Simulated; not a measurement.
Born–Oppenheimer molecular dynamics of C₂H₈GeO (12 atoms, charge 0, multiplicity 1). It starts at the highest image of a converged band. Of that band: Neighbouring images differ by up to 2.2 eV, so the band resolves the path poorly. A vibrational analysis at the climbing image gives one clearly imaginary mode, 1136i cm⁻¹: a first-order saddle point.

Method: RKS PBE/def2-SVP.

* ensemble: NVE (velocity Verlet)
* time step: 0.5 fs
* steps asked: 200
* starting velocities drawn for: 300 K
* seed: 6957

Frames 0.5 fs apart, positions in Å, forces in eV/Å.

Velocities at 85 fs (Å/ps):

```
Ge -3.82 0.23 1.88
H -3.95 13.99 -23.93
O 6.51 -1.91 -1.71
H 13.31 -21.52 -19.90
C 7.09 -3.65 -0.66
H -1.47 -22.14 -3.69
H -1.35 5.80 -26.11
H -10.27 19.87 -15.73
C 6.68 5.17 -2.77
H -10.50 -10.97 -7.27
H 5.88 -8.26 15.81
H 16.26 18.76 13.71
```

```xyz
12
Properties=species:S:1:pos:R:3:forces:R:3 time_fs=85 energy_less_start_eV=-0.082 T=365
Ge -0.744 0.042 0.603 0.73 -0.04 -1.05
H 2.795 0.566 0.044 -1.11 -2.44 0.80
O 2.320 -0.294 0.399 0.73 2.42 -0.54
H 2.860 -1.044 0.089 0.08 0.14 -0.17
C -0.692 1.438 -0.902 -1.16 1.33 2.33
H -1.797 1.758 -0.775 0.90 -0.20 -0.63
H -0.149 2.366 -0.581 -0.11 -0.24 -0.15
H -0.426 1.179 -1.917 0.05 -0.38 -0.79
C -0.509 -1.387 -0.820 0.52 -0.30 -0.76
H 0.149 -2.247 -0.535 -0.27 0.20 0.09
H -1.476 -1.825 -1.153 -0.14 -0.03 0.16
H -0.067 -0.906 -1.749 -0.21 -0.44 0.71
12
Properties=species:S:1:pos:R:3:forces:R:3 time_fs=85.5 energy_less_start_eV=-0.066 T=352
Ge -0.746 0.042 0.604 0.76 -0.05 -1.06
H 2.791 0.570 0.033 -1.13 -2.56 0.85
O 2.323 -0.295 0.398 1.05 2.07 -0.76
H 2.866 -1.054 0.078 -0.23 0.61 0.00
C -0.689 1.436 -0.902 -1.17 1.27 2.13
H -1.796 1.747 -0.777 0.89 -0.17 -0.60
H -0.150 2.369 -0.594 -0.11 -0.19 -0.08
H -0.431 1.188 -1.925 0.03 -0.41 -0.67
C -0.506 -1.385 -0.822 0.47 -0.38 -0.64
H 0.143 -2.252 -0.538 -0.22 0.24 0.10
H -1.473 -1.830 -1.145 -0.13 0.03 0.10
H -0.059 -0.897 -1.741 -0.22 -0.45 0.63
12
Properties=species:S:1:pos:R:3:forces:R:3 time_fs=86 energy_less_start_eV=-0.066 T=352
Ge -0.748 0.042 0.604 0.79 -0.06 -1.07
H 2.785 0.568 0.024 -1.06 -2.50 0.83
O 2.327 -0.296 0.397 1.24 1.63 -0.90
H 2.872 -1.063 0.068 -0.49 0.99 0.15
C -0.686 1.435 -0.902 -1.11 1.16 1.82
H -1.794 1.735 -0.781 0.83 -0.11 -0.56
H -0.151 2.371 -0.608 -0.09 -0.12 -0.01
H -0.436 1.196 -1.936 0.01 -0.41 -0.47
C -0.502 -1.382 -0.823 0.38 -0.48 -0.47
H 0.137 -2.257 -0.541 -0.16 0.26 0.12
H -1.470 -1.834 -1.137 -0.12 0.09 0.04
H -0.051 -0.889 -1.732 -0.22 -0.44 0.51
12
Properties=species:S:1:pos:R:3:forces:R:3 time_fs=86.5 energy_less_start_eV=-0.082 T=364
Ge -0.750 0.042 0.605 0.82 -0.07 -1.08
H 2.777 0.560 0.017 -0.91 -2.26 0.74
O 2.330 -0.296 0.396 1.29 1.11 -0.93
H 2.877 -1.070 0.059 -0.69 1.27 0.28
C -0.683 1.433 -0.901 -1.01 1.01 1.44
H -1.790 1.723 -0.787 0.72 -0.05 -0.50
H -0.152 2.373 -0.621 -0.07 -0.04 0.06
H -0.441 1.204 -1.947 -0.02 -0.41 -0.21
C -0.499 -1.380 -0.825 0.25 -0.58 -0.27
H 0.131 -2.261 -0.544 -0.09 0.26 0.15
H -1.468 -1.838 -1.128 -0.11 0.16 -0.02
H -0.045 -0.883 -1.721 -0.19 -0.40 0.34
12
Properties=species:S:1:pos:R:3:forces:R:3 time_fs=87 energy_less_start_eV=-0.107 T=382
Ge -0.752 0.042 0.606 0.84 -0.08 -1.08
H 2.766 0.546 0.012 -0.67 -1.81 0.57
O 2.334 -0.296 0.395 1.18 0.51 -0.84
H 2.881 -1.074 0.049 -0.81 1.42 0.36
C -0.680 1.432 -0.900 -0.85 0.85 1.03
H -1.783 1.711 -0.793 0.55 0.03 -0.44
H -0.154 2.375 -0.634 -0.04 0.04 0.13
H -0.446 1.210 -1.959 -0.05 -0.40 0.07
C -0.495 -1.377 -0.827 0.10 -0.69 -0.04
H 0.124 -2.264 -0.547 -0.02 0.26 0.17
H -1.466 -1.841 -1.120 -0.09 0.23 -0.07
H -0.038 -0.877 -1.710 -0.14 -0.34 0.14
12
Properties=species:S:1:pos:R:3:forces:R:3 time_fs=87.5 energy_less_start_eV=-0.127 T=397
Ge -0.753 0.042 0.607 0.87 -0.10 -1.08
H 2.754 0.529 0.008 -0.35 -1.15 0.29
O 2.338 -0.296 0.393 0.91 -0.18 -0.61
H 2.882 -1.074 0.041 -0.86 1.45 0.41
C -0.677 1.432 -0.899 -0.67 0.68 0.62
H -1.776 1.699 -0.801 0.34 0.12 -0.38
H -0.155 2.377 -0.647 -0.02 0.12 0.20
H -0.451 1.216 -1.971 -0.06 -0.39 0.35
C -0.492 -1.375 -0.829 -0.08 -0.81 0.21
H 0.117 -2.267 -0.549 0.06 0.23 0.20
H -1.465 -1.844 -1.111 -0.06 0.29 -0.12
H -0.032 -0.872 -1.699 -0.07 -0.26 -0.08
12
Properties=species:S:1:pos:R:3:forces:R:3 time_fs=88 energy_less_start_eV=-0.129 T=398
Ge -0.755 0.042 0.608 0.89 -0.11 -1.08
H 2.741 0.508 0.005 0.06 -0.27 -0.09
O 2.342 -0.296 0.392 0.47 -0.95 -0.22
H 2.882 -1.071 0.034 -0.83 1.34 0.40
C -0.675 1.431 -0.898 -0.45 0.53 0.23
H -1.768 1.687 -0.809 0.09 0.20 -0.31
H -0.157 2.379 -0.660 0.00 0.18 0.26
H -0.456 1.221 -1.982 -0.07 -0.38 0.61
C -0.488 -1.373 -0.830 -0.27 -0.92 0.46
H 0.111 -2.269 -0.551 0.14 0.20 0.23
H -1.463 -1.846 -1.104 -0.04 0.35 -0.18
H -0.026 -0.868 -1.687 0.01 -0.17 -0.31
12
Properties=species:S:1:pos:R:3:forces:R:3 time_fs=88.5 energy_less_start_eV=-0.102 T=378
Ge -0.757 0.042 0.608 0.91 -0.12 -1.08
H 2.728 0.487 0.002 0.52 0.77 -0.57
O 2.347 -0.296 0.390 -0.09 -1.76 0.31
H 2.879 -1.065 0.027 -0.72 1.11 0.35
C -0.672 1.430 -0.896 -0.22 0.40 -0.10
H -1.759 1.676 -0.819 -0.17 0.29 -0.24
H -0.158 2.381 -0.672 0.02 0.24 0.31
H -0.462 1.225 -1.992 -0.06 -0.39 0.82
C -0.484 -1.371 -0.832 -0.45 -1.02 0.71
H 0.104 -2.271 -0.552 0.22 0.16 0.25
H -1.462 -1.848 -1.096 -0.03 0.40 -0.23
H -0.021 -0.864 -1.677 0.08 -0.08 -0.53
12
Properties=species:S:1:pos:R:3:forces:R:3 time_fs=89 energy_less_start_eV=-0.049 T=338
Ge -0.759 0.043 0.609 0.92 -0.13 -1.07
H 2.716 0.468 -0.003 0.95 1.83 -1.07
O 2.351 -0.297 0.389 -0.71 -2.45 0.93
H 2.875 -1.056 0.022 -0.54 0.74 0.24
C -0.670 1.430 -0.895 0.00 0.30 -0.38
H -1.751 1.665 -0.829 -0.43 0.37 -0.18
H -0.160 2.385 -0.683 0.02 0.27 0.35
H -0.467 1.227 -1.999 -0.03 -0.40 0.98
C -0.481 -1.370 -0.833 -0.61 -1.09 0.93
H 0.099 -2.273 -0.553 0.29 0.12 0.27
H -1.460 -1.848 -1.089 -0.01 0.45 -0.28
H -0.014 -0.860 -1.667 0.15 0.00 -0.72
12
Properties=species:S:1:pos:R:3:forces:R:3 time_fs=89.5 energy_less_start_eV=0.014 T=290
Ge -0.760 0.043 0.610 0.94 -0.14 -1.07
H 2.706 0.453 -0.011 1.26 2.67 -1.49
O 2.355 -0.297 0.387 -1.28 -2.81 1.52
H 2.869 -1.045 0.017 -0.27 0.26 0.06
C -0.668 1.429 -0.894 0.19 0.24 -0.58
H -1.744 1.656 -0.839 -0.67 0.44 -0.11
H -0.162 2.388 -0.693 0.01 0.27 0.38
H -0.473 1.229 -2.005 0.01 -0.41 1.08
C -0.477 -1.369 -0.835 -0.74 -1.13 1.10
H 0.094 -2.274 -0.553 0.36 0.08 0.29
H -1.459 -1.847 -1.083 -0.01 0.48 -0.32
H -0.008 -0.856 -1.660 0.20 0.06 -0.86
12
Properties=species:S:1:pos:R:3:forces:R:3 time_fs=90 energy_less_start_eV=0.060 T=256
Ge -0.762 0.043 0.610 0.95 -0.14 -1.07
H 2.700 0.444 -0.021 1.34 3.04 -1.69
O 2.359 -0.299 0.386 -1.69 -2.61 1.94
H 2.863 -1.034 0.012 0.05 -0.30 -0.16
C -0.665 1.429 -0.893 0.33 0.22 -0.70
H -1.738 1.647 -0.849 -0.85 0.50 -0.06
H -0.163 2.393 -0.703 -0.01 0.25 0.40
H -0.479 1.230 -2.007 0.07 -0.43 1.13
C -0.474 -1.367 -0.836 -0.81 -1.13 1.20
H 0.090 -2.275 -0.552 0.41 0.05 0.31
H -1.458 -1.846 -1.077 -0.01 0.50 -0.37
H -0.001 -0.853 -1.654 0.21 0.07 -0.93
12
Properties=species:S:1:pos:R:3:forces:R:3 time_fs=90.5 energy_less_start_eV=0.072 T=246
Ge -0.764 0.043 0.611 0.96 -0.14 -1.06
H 2.697 0.443 -0.036 1.17 2.82 -1.58
O 2.363 -0.300 0.385 -1.85 -1.83 2.08
H 2.856 -1.023 0.007 0.39 -0.88 -0.42
C -0.663 1.429 -0.892 0.39 0.25 -0.76
H -1.735 1.639 -0.860 -0.95 0.53 -0.01
H -0.165 2.398 -0.711 -0.04 0.21 0.41
H -0.484 1.230 -2.007 0.13 -0.46 1.11
C -0.471 -1.367 -0.837 -0.82 -1.09 1.24
H 0.086 -2.275 -0.551 0.45 0.03 0.31
H -1.456 -1.843 -1.073 -0.03 0.51 -0.41
H 0.006 -0.849 -1.651 0.19 0.05 -0.93
```

Of the whole run (100 fs, mean temperature of the second half 443 K): The conserved energy stayed within 0.26 meV per atom of its start (net change 0.016 meV per atom), so the integration is sound. The kinetic energy rose, since the run started high on the potential surface and went downhill. It ends in pieces (C2H6Ge + H2O), so much of that is their flight and rotation, not heat. A run of 0.1 ps of so small a system gives no equilibrium averages. The orbitals stay closed-shell, which can raise the energy where a bond breaks towards radicals; this wasn't checked here.

Run time: 2.8 min on 4 threads of Intel(R) Xeon(R) Platinum 8488C (Sapphire Rapids), on a shared host, peak memory 0.18 GiB.
